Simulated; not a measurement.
Results of a calculation; reference values are marked as such.
Question: Spin polarisation of the 7p1 shell in Lr. Start: [Rn] 5f14 7s2 7p(up 0.5, down 0.5); electrons of 7p are moved from spin down to spin up, other shells keep equal spins. Level of theory: scalar-relativistic Kohn-Sham, LDA (Slater exchange, Perdew-Wang correlation), spin-polarised, spherical densities, finite nucleus; Fermi nuclear charge, rms radius of each element as measured or else 0.836 A^(1/3) + 0.57 fm (a radial shooting solver on a logarithmic mesh with Libxc functionals). Estimate the energy gained and the exchange splitting at a moment of 1 Bohr magnetons.

Answer: At moment 1 the spin-polarisation energy is -0.096 eV and the 7p exchange splitting 0.391 eV, that is 0.391 eV per Bohr magneton; E = -I m^2/4 would give I = 0.386 eV.

Timing: of two timed runs behind this, the shorter took 0.4 s of wall time and the longer 0.41 s, on one thread (processor not recorded).
